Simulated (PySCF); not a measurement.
Gas-phase reaction: 2 Sb + 3 C4H8 (1-butene) = 2 Sb(CH3)3 + 2 C3H3 (propargyl)

Energies from PySCF (xtb for GFN2), thermal terms from the rigid-rotor harmonic-oscillator model, ideal gas at 1 bar. S°(298 K) at PBE0/def2-TZVP differs from the NASA 1993 table for C4H8 (1-butene) (-15 J/mol/K); whether the harmonic model or the table's entry is off was not settled. † marks an energy on the PBE0/def2-TZVP geometry and frequencies; other levels use their own. CCSD(T) freezes the core. Open shells (unrestricted): Sb (multiplicity 4), C3H3 (propargyl) (multiplicity 2); the rest are closed-shell singlets. GFN2 has no spin-polarisation term. Sb: scalar-relativistic def2 core potential, no spin-orbit coupling. CCSD(T) isn't extrapolated to the basis-set limit. The harmonic model lacks anharmonicity and excited electronic states, which grow with temperature; levels with a mode under 35 cm⁻¹ are left out. Internal rotation in C4H8 (1-butene) is treated as a harmonic vibration of one conformer, which makes the entropy rough. Soft modes under 120 cm⁻¹ make the harmonic entropy rough for Sb(CH3)3. Warning, large T1 diagnostic: C3H3 (propargyl) (CCSD(T)/def2-SVP†). Warning, spin contamination: C3H3 (propargyl) (CCSD(T)/def2-SVP†, HF/def2-TZVP†).

ΔH° and ΔS° at 298 K: BLYP/def2-TZVP† 127 kJ, -16 J/K; CCSD(T)/def2-SVP† 413 kJ, -16 J/K; GFN2-xTB 325 kJ, -7 J/K; HF/def2-TZVP† 411 kJ, -16 J/K.

### Question
With the heat capacities included, give log10 K (1 bar) at 500, 1600, 1800, 2000, 2500 K from BLYP/def2-TZVP†, CCSD(T)/def2-SVP†, GFN2-xTB, HF/def2-TZVP†.

### Answer
| T (K) | BLYP/def2-TZVP† | CCSD(T)/def2-SVP† | GFN2-xTB | HF/def2-TZVP† |
|---|---|---|---|---|
| 500 | -13.7 | -43.6 | -33.9 | -43.4 |
| 1600 | -2.9 | -12.2 | -8.9 | -12.1 |
| 1800 | -2.3 | -10.6 | -7.6 | -10.5 |
| 2000 | -1.8 | -9.3 | -6.6 | -9.2 |
| 2500 | -1.0 | -7.0 | -4.7 | -6.9 |
